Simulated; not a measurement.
`N=CC(F)[SiH3]` + `CC1(Cl)C=C1` → `[SiH3]C1(Cl)C=C1` + `CC(F)C=N`  (formal exchange of groups at the Si–C bond)

Gas-phase electronic energies from the program, PBE0-D4/def2-TZVP geometries. CCSD(T)/CBS is the MP2 limit (def2-TZVPP, def2-QZVPP) plus CCSD(T) − MP2 in def2-TZVPP, frozen cores. DFT in def2-TZVPP. B3LYP here is the variant with VWN-RPA as its local correlation; programs differ in this. Each species was taken in one conformer, which may not be the lowest.

| level | ΔE (kJ/mol) | difference from CCSD(T)/CBS |
| --- | --- | --- |
| PBE-D4 | -23.4 | 4.9 |
| r2SCAN-D4 | -26.4 | 1.9 |
| PBE0-D4 | -25.3 | 3.0 |
| B3LYP-D4 | -25.9 | 2.4 |
| ωB97X-V | -25.8 | 2.5 |
| ωB97M-V | -26.7 | 1.6 |
| B2PLYP | -27.4 | 0.9 |
| PBE | -23.2 | 5.1 |
| r2SCAN | -26.4 | 1.9 |
| PBE0 | -25.2 | 3.1 |
| B3LYP | -25.6 | 2.7 |
| HF/def2-TZVPP | -30.3 | -2.0 |
| MP2/def2-TZVPP | -28.8 | -0.5 |
| SCS-MP2/def2-TZVPP | -28.3 | 0.0 |
| CCSD/def2-TZVPP | -28.0 | 0.3 |
| CCSD(T)/def2-TZVPP | -28.1 | 0.2 |
| HF/def2-QZVPP | -30.2 | -1.9 |
| MP2/def2-QZVPP | -28.8 | -0.5 |
| SCS-MP2/def2-QZVPP | -28.4 | -0.1 |
| HF/CBS(def2) | -30.2 | -1.9 |
| MP2/CBS(def2) | -28.9 | -0.6 |
| CCSD/CBS(def2) | -28.2 | 0.1 |
| CCSD(T)/CBS | -28.3 | 0 |

Largest T1 diagnostic among the species: 0.013.

CCSD(T)/CBS has its own doubt, a few kJ/mol and more with outer-core shells, so smaller differences from it don't rank the levels.

Wall times of runs on species here (10 to 11 atoms): PBE-D4/def2-TZVPP single point (4 runs), 2.1 to 2.8 s each; r2SCAN-D4/def2-TZVPP single point (4 runs), 3.6 to 4.9 s each; PBE0-D4/def2-TZVP relaxation (4 runs), 20 to 24 s each; PBE0-D4/def2-TZVP vibrational analysis (2 runs), 2.4 min each. They ran on 4 threads of various AMD EPYC and Arm Neoverse processors. The hosts were shared, and the program was a development build.
